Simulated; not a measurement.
Mg, configuration [Ne] 3s1 3d1 (not the ground configuration).

Calculated with a radial shooting solver on a logarithmic mesh with Libxc functionals: scalar-relativistic Kohn-Sham, SCAN, spin-polarised, spherical densities, finite nucleus; open shells are filled with parallel spins first; meta-GGA in the generalised Kohn-Sham scheme; Fermi nuclear charge, rms radius 3.057 fm.

Energy parts (eV):
| part | energy |
|---|---|
| total | -5447.487 |
| kinetic | 5454.510 |
| electron-nucleus | -13009.414 |
| Hartree | 2552.777 |
| exchange-correlation | -445.360 |

Orbitals (lengths in bohr, moments of r in powers of bohr; <r^-3> diverges for s and p1/2; r(max) is where P^2 peaks):
orbital,occ.,eigenvalue (eV),<r^-3>,r(max),<1/r>,<r^2>
1s up,1,-1274.433,-,0.08510,11.63,0.02300
1s down,1,-1274.346,-,0.08510,11.63,0.02300
2s up,1,-88.5016,-,0.5454,2.111,0.5780
2s down,1,-88.4355,-,0.5457,2.108,0.5791
2p up,3,-53.5662,25.66,0.4798,1.960,0.6033
2p down,3,-53.4400,25.69,0.4800,1.962,0.5982
3s up,1,-8.7432,-,2.381,0.4635,9.333
3d up,1,-0.6900,0.006556,7.525,0.1365,96.85

The highest occupied level is 3d up at -0.690 eV. The density falls to 0.001 e/bohr^3 at r = 4.06 bohr. Spin moment in Bohr magnetons: 2. The electron density at the nucleus is 1159 e/bohr^3 (large components only). Summed over all electrons, <r^2> = 111.0 bohr^2, which gives a Langevin (diamagnetic) susceptibility term of -87.9 x 10^-6 cm^3/mol.

The run behind this took 0.67 s of wall time on one thread (processor not recorded).
